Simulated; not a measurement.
`[SiH3]C1OC=CO1` + `C[NH][ZnH]` → `C[N]([SiH3])[ZnH]` + `C1=COCO1` at 400 K and 1 bar (ligand exchange at the Si–C bond).

Gas-phase electronic energies from the program, PBE0-D4/def2-TZVP geometries. CCSD(T)/CBS is the MP2 limit (def2-TZVPP, def2-QZVPP) plus CCSD(T) − MP2 in def2-TZVPP, frozen cores. Scalar relativity is left out up to krypton.

```csv
species,CCSD(T)/CBS energy (Eh),H − E (kJ/mol),S (J/(mol·K))
`[SiH3]C1OC=CO1`,-557.11795,250.1,370.3
`C[NH][ZnH]`,-1874.12279,180.7,329.0
`C[N]([SiH3])[ZnH]`,-2164.42679,230.3,391.3
`C1=COCO1`,-266.84686,202.9,303.4
```

H − E and S are ideal-gas, rigid-rotor, harmonic terms from PBE0-D4/def2-TZVP. 1 Eh = 2625.50 kJ/mol, R = 8.31446 J/(mol·K).

Q: By hand: ΔE, ΔH, ΔS and ΔG.

A: ΔE = (-2164.42679) + (-266.84686) − (-557.11795) − (-1874.12279) = -0.03291 Eh = -86.4 kJ/mol. Δ(H − E) = 230.3 + 202.9 − 250.1 − 180.7 = 2.4, so ΔH = -84.0 kJ/mol. ΔS = 391.3 + 303.4 − 370.3 − 329.0 = -4.6 J/(mol·K). ΔG = -84.0 − 400 × (-4.6)/1000 = -82.2 kJ/mol.

Q: By hand: the equilibrium constant, and the temperature at which ΔG would vanish if ΔH and ΔS stayed fixed.

A: log₁₀ K = −ΔG/(RT ln 10) = 10.7. ΔG = 0 at ΔH/ΔS = 18261 K, far beyond where these terms or the molecules hold.

The number of gas molecules stays the same, so ΔS is small and ΔH decides. A doubt of 5 kJ/mol in ΔE shifts log₁₀ K by 0.7 here. These are equilibria of isolated gas molecules and say nothing of rates. Largest T1 diagnostic: 0.015 (customary marks: 0.02 for closed shells, 0.045 for open ones).

Wall-clock times of runs on species here (8 to 12 atoms): PBE0-D4/def2-TZVPP single point (4 runs), 1.6 to 2.9 s each; PBE0-D4/def2-TZVP relaxation (4 runs), 19 to 29 s each; PBE0-D4/def2-TZVP vibrational analysis (4 runs), 59 s to 2.4 min each; CCSD(T)/def2-TZVPP single point (2 runs), 2.1 to 2.4 min each. They ran on 2 to 4 threads of various Arm Neoverse and Intel Xeon processors. The hosts were shared with other jobs. The program was a development build.
